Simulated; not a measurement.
Initial-state core-level shifts of neutral einsteinium when its valence configuration changes from [Rn] 5f11 7s2. Calculated with a radial shooting solver on a logarithmic mesh with Libxc functionals: non-relativistic Kohn-Sham, PBE, spin-polarised, spherical densities, point nucleus; open shells are filled with parallel spins first (spin-orbit coupling, left out, can overturn this in heavy ions); relativity is left out, which matters for an element this heavy. Shifts are changes of the shell-averaged eigenvalues in eV (positive: less bound); the change of the density at the nucleus, which sets a Mossbauer isomer shift, is in e/bohr^3, on a base of 7.021e+05.

valence               3p       4s       5s       5d  density at nucleus
5f9 6d2 7s2      -13.851  -13.576  -12.731  -12.073              +28.91
5f9 6d2 7s1 7p1  -14.648  -14.374  -13.527  -12.866              +20.14
5f11 7s1 7p1      -0.914   -0.915   -0.914   -0.914               -7.53
5f12 7s1          +8.628   +8.562   +8.348   +8.128              -22.58
5f8 6d2 7s2 7p1  -24.758  -24.267  -22.797  -21.744              +50.71
5f11 6d1 7s1      +1.843   +1.845   +1.862   +1.878               -9.73
5f9 6d3 7p1      -12.365  -12.095  -11.243  -10.571               +6.59
5f10 6d2 7p1      -5.663   -5.549   -5.176   -4.858               -5.71

Timing: 9 timed runs behind this took 0.35 to 0.41 s of wall time each (median 0.4 s), on one thread (processor not recorded).
